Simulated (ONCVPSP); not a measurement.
# Pu: one change to an ONCV potential, before and after

```
Element                 : plutonium
Generator               : ONCVPSP 4.0.1
Type                    : optimised norm-conserving Vanderbilt (ONCV)
Functional              : PBE
Relativity              : scalar-relativistic
Frozen core             : [Xe] 4f14 5d10
Valence charge          : 16
Reference configuration : 5f5.5 6s2 6p6 6d0.5 7s2
Partial waves           : 6s+7s: rc 2.60 bohr, ncon 4, nbas 9, qcut 3.6 1/bohr, 2 projectors; 6p: rc 1.90 bohr, ncon 4, nbas 7, qcut 5 1/bohr, 2 projectors, debl 0.6 Ha; 6d: rc 3.55 bohr, ncon 4, nbas 9, qcut 5.1 1/bohr, 3 projectors, debl 0.3 Ha; 5f: rc 1.75 bohr, ncon 3, nbas 8, qcut 9.7 1/bohr, 1 projector
Local potential         : polynomial inside 1.50 bohr (lpopt 5, dvloc0 0 Ha)
Core correction         : Teter function, fcfact 2, rcfact 1.4
```

In the p channel the program set the typed energies aside and used -0.865, 0.250 Ha.

Change: local potential polynomial inside 1.65 bohr (lpopt 5, dvloc0 2 Ha).

Cutoffs: the cutoffs (Ha) at which the residual kinetic energy of the hardest occupied pseudo-wave falls to 1 and 0.1 mHa per electron; they do not see the model core or the augmentation charge, which bear on the density cutoff. Errors are all-electron minus pseudo energies relative to the spin-unpolarised reference configuration.

**Question.** What does the change do?

**Answer.** The potential gets neither clearly harder nor softer (37 Ha and 41 Ha → 37 Ha and 41 Ha); the bound ghost in s disappears; of the 4 tests that both files solve, the error grows in 0 and shrinks in 1 by more than 15 % and 0.3 meV (median size 15.5 → 16.0 meV); the range in which the s phases agree narrows (upper end 3.6 → 1.3). In the separable form a ghost depends on how the local part lies against the semilocal potential of the channel, so the choice of the local part can create or remove one.

```csv
quantity,base,changed
"cutoff, loose",37 Ha,37 Ha
"cutoff, tight",41 Ha,41 Ha
bound ghosts,s,none
GHOST(+) flags under 300 eV,p at 124.3 eV,none
"error for 5f6 6s2 6p6 6d0 7s2, meV [ΔE -0.62 eV]",-28,-21
"error for 5f6 6s2 6p6 6d0 7s1, meV [ΔE 5.71 eV]",-18,-18
"error for 5f6 6s2 6p6 6d0 7s0, meV [ΔE 17.43 eV]",-13,-14
"error for 5f6 6s2 6p6 6d0 7s0 7p2, meV [ΔE 5.60 eV]",-9.4,-10
s: phases at 2.63 bohr within 0.05 rad from the reference energy up to (Ha; the scan ends near 5),3.6,1.3
p: phases at 1.93 bohr within 0.05 rad from the reference energy up to (Ha; the scan ends near 5),3.1,3.3
d: phases at 3.60 bohr within 0.05 rad from the reference energy up to (Ha; the scan ends near 5),3.1,3.1
f: phases at 1.77 bohr within 0.05 rad from the reference energy up to (Ha; the scan ends near 5),1.7,1.4
"rms error of d²Exc/dni dnj with the model core, mHa",2.25,2.25
```

 A true bound ghost makes a file unfit for plane-wave use even where its test errors are small: the radial tests pick states by their node count and pass the ghost by.

The phases are scanned on a grid, which can step over a narrow ghost, so a range of agreement may be shorter than given.

Of two timed runs behind this, the shorter took 8.5 s of wall time and the longer 9.2 s, on one thread (processor not recorded).
